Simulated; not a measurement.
The structure below was handed to an optimiser as a first guess. Cl3Cu3, start arrangement: planar ring, atoms in the order Cu-Cl-Cu-Cl-Cu-Cl.

```xyz
6

Cu     2.2779     0.0000     0.0000
Cl     1.1390     1.9727     0.0000
Cu    -1.1390     1.9727     0.0000
Cl    -2.2779     0.0000     0.0000
Cu    -1.1390    -1.9727     0.0000
Cl     1.1390    -1.9727     0.0000
```
Charge 0, spin multiplicity 1.

Q: Describe the outcome of relaxing it with PBE0-D3(BJ)/def2-TZVP, restricted as run.

A: After 7 energy evaluations the energy has fallen by 42.9 kcal/mol and the atoms rearrange to a network that is planar, 9 bonds (3 Cl with 2 neighbours, 3 Cu with 4 neighbours). Against the start: Newly counted as bonds: Cu1–Cu3 (3.95 → 2.62 Å), Cu1–Cu5 (3.95 → 2.62 Å), Cu3–Cu5 (3.95 → 2.62 Å). The end point (D3h): minimum.

Final geometry:
```xyz
6

Cu     1.5132     0.0000     0.0000
Cl     1.2479     2.1613     0.0000
Cu    -0.7566     1.3105     0.0000
Cl    -2.4957     0.0000     0.0000
Cu    -0.7566    -1.3105     0.0000
Cl     1.2479    -2.1613     0.0000
```

Bonds are judged by distance (1.2 times the sum of covalent radii, 1.32 for bridging hydrogen, 1.5 where pieces are held stiffly; atoms across a flat four-ring of two O, N, S or halogen bridges, and doubly bridged s-block atoms, are not joined).
